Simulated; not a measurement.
Series SiClX3: PBE-D4/def2-SVP single points on relaxed structures, gas phase. Binding counts from free atoms in the multiplicity of their measured ground term, without zero-point energy. The structures are stationary points that may keep the symmetry of their start.

```json
{"species": "SiCl(vinyl)3 (C6H9ClSi)", "atoms": "17", "state": "singlet", "geometry": "PBE-D4/def2-SVP", "HOMO (eV)": "-6.54", "LUMO (eV)": "-1.62", "gap (eV)": "4.92", "binding per atom (eV)": "4.44", "point group (within 0.1 Å)": "C3v"}
{"species": "SiCl(NHMe)3 (C3H12ClN3Si)", "atoms": "20", "state": "singlet", "geometry": "r2SCAN-D4/def2-SVP", "HOMO (eV)": "-5.19", "LUMO (eV)": "0.60", "gap (eV)": "5.79", "binding per atom (eV)": "3.97", "point group (within 0.1 Å)": "–"}
{"species": "SiClEt3 (C6H15ClSi)", "atoms": "23", "state": "singlet", "geometry": "r2SCAN-D4/def2-SVP", "HOMO (eV)": "-6.53", "LUMO (eV)": "0.61", "gap (eV)": "7.14", "binding per atom (eV)": "4.10", "point group (within 0.1 Å)": "C3"}
```

The gap (eV) runs from 4.92 (SiCl(vinyl)3) to 7.14 (SiClEt3).

Run times: 9 of the runs behind this (inputs of 17 to 23 atoms) needed 1.3 to 71 s of wall time each (median 7 s), on 4 threads of various Intel Xeon processors. The hosts were shared, and the program was a development build.
